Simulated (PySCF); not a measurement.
**MH2+ across group 3**

Level: PBE0, basis family def2-TZVP, scalar-relativistic core potentials from Rb on and no relativity for lighter atoms (small-core Stuttgart RSC 1997 on actinides).

Each entry is the lowest minimum that a search over a few typed start shapes (and spin states, where more than one is plausible) found, or that minimum re-optimised at the stated level; isomers with ligand–ligand bonds, or fragments after loss of a ligand pair, can lie lower. Open shells are unrestricted; no spin–orbit coupling; PySCF with density fitting.

```json
{"molecule": "ScH₂⁺", "2S+1": "1", "point group": "C2v", "mean bond to the central atom (Å)": "1.726", "dipole (D)": "3.72", "polar-tensor charge of the central atom": "1.66", "lowest ω (cm⁻¹)": "505"}
{"molecule": "YH₂⁺", "2S+1": "1", "point group": "C2v", "mean bond to the central atom (Å)": "1.882", "dipole (D)": "4.46", "polar-tensor charge of the central atom": "1.77", "lowest ω (cm⁻¹)": "515"}
{"molecule": "AcH₂⁺", "2S+1": "1", "point group": "C2v", "mean bond to the central atom (Å)": "2.091", "dipole (D)": "4.87", "polar-tensor charge of the central atom": "1.86", "lowest ω (cm⁻¹)": "455"}
```

The bond lengthens at every step; the largest change, 0.209 Å, falls between YH₂⁺ and AcH₂⁺ among the members listed.

Spin–orbit coupling can matter for AcH₂⁺.

Left out of the table are members whose search was unfinished or whose lowest solution was spin-contaminated, unstable, very soft or bonded differently.

Timing: 3 timed runs behind this (inputs of 3 atoms) needed 5.6 to 31 s of wall time each, on 2 to 4 threads of Arm Neoverse N1 or Arm Neoverse V1 (where recorded). Some hosts were shared with other jobs, which can slow a run.
